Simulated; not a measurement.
Basis sets compared for [RuCp(C6H5OH)]+ (C₁₁H₁₁ORu⁺). Charge 1, multiplicity 1. Geometry PBE-D4/def2-SVP. The program on 4 threads of Intel Xeon Platinum 8488C on a shared host; times are rough, and most runs start from earlier orbitals.

```xyz
24

Ru   -0.054    0.145    0.169
C    -0.646    1.791    1.472
C    -1.821    1.064    1.062
C    -1.925    1.159   -0.372
C    -0.816    1.939   -0.848
C    -0.022    2.329    0.290
H    -0.294    1.920    2.503
H    -2.521    0.541    1.726
H    -2.713    0.712   -0.992
H    -0.611    2.196   -1.895
H     0.888    2.942    0.262
C     0.401   -1.534   -1.336
O    -0.091   -1.791   -2.555
C    -0.340   -2.027   -0.213
C     0.148   -1.834    1.115
C     1.349   -1.092    1.341
C     2.044   -0.522    0.232
C     1.555   -0.717   -1.098
H     0.470   -1.389   -3.248
H    -1.280   -2.565   -0.400
H    -0.430   -2.220    1.967
H     1.697   -0.903    2.367
H     2.934    0.103    0.397
H     2.076   -0.247   -1.947
```

In the def2 sets Ru takes a core potential; there is no spin–orbit coupling.

```json
{"level": "PBE-D4/def2-SVP", "functions": "254", "energy (Eh)": "-594.8451", "HOMO (eV)": "-9.74", "LUMO (eV)": "-5.84", "wall time": "3.9 s"}
{"level": "PBE0-D4/def2-SVP", "functions": "254", "energy (Eh)": "-594.8380", "HOMO (eV)": "-11.11", "LUMO (eV)": "-4.77", "wall time": "7.5 s"}
```

**Question.** Estimate the rows for PBE-D4/def2-TZVP (with forces), PBE0-D4/def2-TZVP.

**Answer.** 
```csv
level,functions,energy (Eh),HOMO (eV),LUMO (eV),wall time
PBE-D4/def2-TZVP (with forces),478,-595.4070,-9.69,-5.82,11 s
PBE0-D4/def2-TZVP,478,-595.3968,-11.07,-4.73,21 s
```
